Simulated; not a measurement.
Ionisation of the neptunium ion Np86+, [He] 2s2 2p3, to [He] 2s2 2p2 as the strength of local exchange is varied. Calculated with a radial shooting solver on a logarithmic mesh with Libxc functionals: Dirac Kohn-Sham, Slater X-alpha exchange (alpha = 2/3 is LDA exchange), no correlation, spin-unpolarised, spherical densities, point nucleus; open shells fill j = l - 1/2 first.

alpha,E(Np86+) (hartree),exchange (hartree),IE (eV),-e of the level emptied (eV),<r> of it (bohr)
0.62,-15728.3186,-121.0952,27200,26981 (2p3/2),0.05345
0.667,-15737.5005,-130.3337,27226,27007 (2p3/2),0.05342
0.708,-15745.5135,-138.3995,27249,27030 (2p3/2),0.05340
0.858,-15774.8565,-167.9625,27331,27115 (2p3/2),0.05331
0.892,-15781.5135,-174.6753,27350,27135 (2p3/2),0.05329
0.922,-15787.3891,-180.6019,27367,27152 (2p3/2),0.05327
0.926,-15788.1726,-181.3923,27369,27154 (2p3/2),0.05327
0.986,-15799.9293,-193.2566,27402,27188 (2p3/2),0.05323

NIST Atomic Spectra Database: 27210 +/- 240 eV (theoretical). The Delta-SCF value meets it near alpha = 0.64. Spin polarisation and multiplet splitting are left out, so open shells lie too high by an amount that depends on their filling.

Beside tabulated values, note that spin-unpolarised runs miss the spin-polarisation part of the exchange energy of open shells.

Time and hardware: 16 timed runs behind this took 0.04 to 0.05 s of wall time each (median 0.04 s), on one thread (processor not recorded).
